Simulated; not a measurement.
C2H7BF2Si (`C[SiH2]CB(F)F`). The species carries charge 0 and has multiplicity 1. All single points use the PBE0-D4/def2-TZVP geometry. It is one conformer, not always the lowest.

```xyz
13

C     1.517    0.984   -0.262
Si    0.509   -0.020    0.947
C    -0.759   -1.098    0.048
B    -1.762   -0.254   -0.766
F    -2.917    0.154   -0.263
F    -1.499    0.146   -2.003
H     2.252    1.598    0.264
H     0.879    1.648   -0.850
H     2.054    0.333   -0.956
H    -0.209    0.878    1.893
H     1.394   -0.914    1.744
H    -1.271   -1.692    0.810
H    -0.189   -1.764   -0.605
```

**Question.** What is the dipole moment at PBE/def2-TZVPP? (An estimate is asked.)

**Answer.** The program gave: 1.60 D, with components (1.40, -0.75, 0.25) D in this frame, pointing from negative to positive charge.

**Question.** And with r2SCAN, B3LYP, ωB97M-V? (Estimate.)

**Answer.** Computed: r2SCAN 1.66 D, B3LYP 1.69 D, ωB97M-V 1.66 D.

**Question.** Give the Mulliken charges with PBE, B3LYP, r2SCAN in def2-TZVPP. (Estimate.)

**Answer.** The calculation gave: 
```csv
atom,PBE,B3LYP,r2SCAN
C1,-0.36,-0.37,-0.29
Si2,0.23,0.31,0.31
C3,-0.26,-0.27,-0.25
B4,0.39,0.46,0.50
F5,-0.20,-0.24,-0.26
F6,-0.21,-0.25,-0.26
H7,0.11,0.10,0.08
H8,0.11,0.11,0.08
H9,0.10,0.10,0.08
H10,-0.06,-0.07,-0.07
H11,-0.07,-0.08,-0.08
H12,0.11,0.11,0.09
H13,0.11,0.10,0.09
```

B3LYP here is the variant with VWN-RPA as its local correlation; programs differ in this.

Wall-clock times of runs on this molecule (13 atoms): wB97M-V/def2-TZVPP single point, 3.6 s; PBE0-D4/def2-TZVPP single point, 3.6 s; PBE0-D4/def2-TZVP relaxation, 25 s. They ran on one NVIDIA H100 GPU, with 2 threads of AMD EPYC 7R13. The hosts and some GPUs were shared with other jobs. The program was a development build.
